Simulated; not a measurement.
Species: Hf2O4 started as a ring, charge 0, multiplicity 1, gas phase. Level: B3LYP-D3(BJ)/def2-TZVP // r2SCAN-D4/def2-SVP. B3LYP has the VWN-RPA correlation part, as in Gaussian. The multiplicity was assumed; other spin states weren't computed. def2 core potentials replace the inner electrons of Hf. 1 Ha = 27.2114 eV.

Relaxed geometry of the parent:
```xyz
6

Hf     1.4829     0.0020    -0.1452
Hf    -1.4829    -0.0020     0.1452
O     -0.0014     1.3020     0.0033
O      0.0015    -1.3020    -0.0035
O      2.3370    -0.0011     1.4212
O     -2.3372     0.0012    -1.4210
```

```json
[
 {"state (all at the geometry of the parent)": "parent, N electrons", "total energy (Ha)": "-397.37184"},
 {"state (all at the geometry of the parent)": "N − 1 electrons", "total energy (Ha)": "-397.03798"},
 {"state (all at the geometry of the parent)": "N + 1 electrons", "total energy (Ha)": "-397.43266"}
]
```

Work out the vertical ionisation energy, the vertical electron affinity, and from them the chemical potential μ = −(IE + EA)/2, the hardness η = IE − EA and the electrophilicity μ²/(2η).

IE = E(N − 1) − E(N) = 0.33386 Ha = 9.08 eV. EA = E(N) − E(N + 1) = 0.06082 Ha = 1.65 eV. Both are measured against an electron at rest far away. Fundamental gap IE − EA = 7.43 eV. The basis has no diffuse functions, which puts the anion too high, so the affinity is too small and the gap too large. μ = −(9.08 + 1.65)/2 = -5.37 eV. η = 7.43 eV. μ²/(2η) = 1.94 eV.
